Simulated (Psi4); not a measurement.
C₃F₅, charge +1, singlet, at a GFN2-xTB geometry (a state made from the parent by changing its charge).

Input for Psi4:
```
memory 2 GB

molecule {
1 1
  F     2.23853571    1.13805035   -0.65904109
  C     1.52229357    0.62936949    0.20176297
  C     0.52200835    0.06897735    0.72941571
  F     0.17355070   -0.34431065    1.89373400
  C    -0.79947371   -0.27767604   -0.34360917
  F    -1.78402896    0.37374481    0.17530030
  F    -0.52934853    0.10970854   -1.54745426
  F    -0.92859439   -1.55764024   -0.25425196
}

set basis sto-3g

energy('b97m-v')
print_variables()
```

Q: What is the computed number of basis functions (B97M-V/STO-3G (Psi4))?

A: 40

Q: Predict the nuclear repulsion energy from B97M-V/STO-3G.

A: 402.2070 Eh

Q: What is the computed total energy (B97M-V/STO-3G)?

A: -604.5357 Eh

Q: Roughly what does it cost on one core?

A: about 90 core-seconds (a rough figure).
